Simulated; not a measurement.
Db, 105 electrons, occupied as [Rn] 5f14 6d4 7s1 (not the ground configuration). All-electron calculation, scalar-relativistic Kohn-Sham, r2SCAN, spin-unpolarised, spherical densities, finite nucleus; meta-GGA in the generalised Kohn-Sham scheme; Fermi nuclear charge, rms radius 5.96 fm (estimated from 0.836 A^(1/3) + 0.57 fm). Program: a radial shooting solver on a logarithmic mesh with Libxc functionals.

Normalised radial functions P(r) = r R(r), r in bohr:

r              5p       5f       6d
0.001053   0.0108   0.0000   0.0000
0.001236   0.0138   0.0000   0.0000
0.00145    0.0177   0.0000   0.0000
0.001702   0.0226   0.0000   0.0001
0.001981   0.0284   0.0000   0.0001
0.002325   0.0362   0.0000   0.0001
0.002728   0.0460   0.0000   0.0002
0.003201   0.0583   0.0000   0.0003
0.003757   0.0737   0.0000   0.0004
0.004409   0.0926   0.0000   0.0006
0.005132   0.1147   0.0000   0.0009
0.006023   0.1426   0.0001   0.0014
0.007068   0.1760   0.0001   0.0021
0.008294   0.2150   0.0002   0.0031
0.009733   0.2595   0.0003   0.0046
0.01142    0.3086   0.0006   0.0068
0.0133     0.3575   0.0010   0.0097
0.0156     0.4079   0.0017   0.0141
0.01831    0.4517   0.0029   0.0202
0.02149    0.4810   0.0050   0.0284
0.02522    0.4856   0.0085   0.0392
0.02936    0.4568   0.0138   0.0522
0.03445    0.3808   0.0228   0.0688
0.04043    0.2506   0.0369   0.0878
0.04744    0.0669   0.0585   0.1076
0.05568   -0.1566   0.0905   0.1256
0.06534   -0.3880   0.1362   0.1373
0.07606   -0.5700   0.1946   0.1376
0.08926   -0.6634   0.2731   0.1210
0.1047    -0.6014   0.3666   0.0829
0.1229    -0.3580   0.4672   0.0231
0.1442     0.0371   0.5597  -0.0516
0.1693     0.4858   0.6220  -0.1260
0.1971     0.8237   0.6287  -0.1769
0.2313     0.9356   0.5554  -0.1880
0.2714     0.7061   0.3839  -0.1414
0.3185     0.1625   0.1175  -0.0396
0.3737    -0.5389  -0.2161   0.0934
0.4351    -1.1447  -0.5504   0.2114
0.5106    -1.5258  -0.8609   0.2832
0.5992    -1.5590  -1.0735   0.2695
0.7031    -1.3032  -1.1576   0.1646
0.8251    -0.9122  -1.1179  -0.0086
0.9683    -0.5384  -0.9860  -0.2104
1.127     -0.2781  -0.8131  -0.3910
1.323     -0.1163  -0.6183  -0.5392
1.552     -0.0399  -0.4386  -0.6284
1.822     -0.0110  -0.2904  -0.6578
2.138     -0.0024  -0.1790  -0.6379
2.509     -0.0004  -0.1024  -0.5829
2.921     0.0000  -0.0559  -0.5103
3.427     0.0000  -0.0271  -0.4232
4.022     0.0000  -0.0119  -0.3336
4.72      0.0000  -0.0046  -0.2486
5.539     0.0000  -0.0015  -0.1740
6.5       0.0000  -0.0004  -0.1133
7.567     0.0000  -0.0001  -0.0698
8.88      0.0000  0.0000  -0.0383
10.42     0.0000  0.0000  -0.0189

5p: eigenvalue -359.11 eV, 3 radial nodes at r = 0.0499, 0.142, 0.331 bohr, <r> = 0.590 bohr, 90 % of the charge inside 0.837 bohr. 5f: eigenvalue -23.075 eV, 1 radial node at r = 0.338 bohr, <r> = 0.899 bohr, 90 % of the charge inside 1.40 bohr. 6d: eigenvalue -2.418 eV, 3 radial nodes at r = 0.129, 0.335, 0.819 bohr, <r> = 2.64 bohr, 90 % of the charge inside 4.31 bohr.

Time and hardware: the run behind this took 0.16 s of wall time on one thread (processor not recorded).
